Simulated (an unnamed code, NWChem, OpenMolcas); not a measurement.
## Worked example: CBrClF2 + C2H3F2 → CClF2 + C2H3BrF2

Species: CBrClF2 `FC(F)(Cl)Br`, singlet; C2H3F2 `[CH2]C(F)F`, doublet; CClF2 (chlorodifluoromethyl radical) `F[C](F)Cl`, doublet; C2H3BrF2 (2-bromo-1,1-difluoroethane) `FC(F)CBr`, singlet. A radical takes Br: the energy is the difference in strength between two C–Br bonds in different surroundings.

Shapes, held fixed at every level: PBE0-D4/def2-TZVP. Flexible molecules stand in one conformer, not always the lowest. Programs: unnamed code, NWChem 7.3.0, OpenMolcas 26.06. A level may come from different programs for different species; with the same settings they agree closely. Electronic energies: no zero-point or thermal term.

At CCSD(T)/def2-TZVPP; 1 Eh = 2625.50 kJ/mol:

| species | energy (Eh) |
| --- | --- |
| CBrClF2 | -3269.936163 |
| C2H3F2 | -277.283406 |
| CClF2 | -697.167857 |
| C2H3BrF2 | -2850.062297 |

Problem. Work out ΔE of the reaction at this level.

Solution. 
1. Products less reactants: (-697.167857) + (-2850.062297) − [(-3269.936163) + (-277.283406)] = -0.010585 Eh = -27.8 kJ/mol.

Other levels give -30.5 (PBE0/def2-SVP) to -26.5 kJ/mol (MP2/def2-TZVPP). No measured value is set beside it here. Open shells run unrestricted. Relativity is left out for Br. Outer-core shells of Br are correlated in most correlated rows, in sets that cover them unevenly.
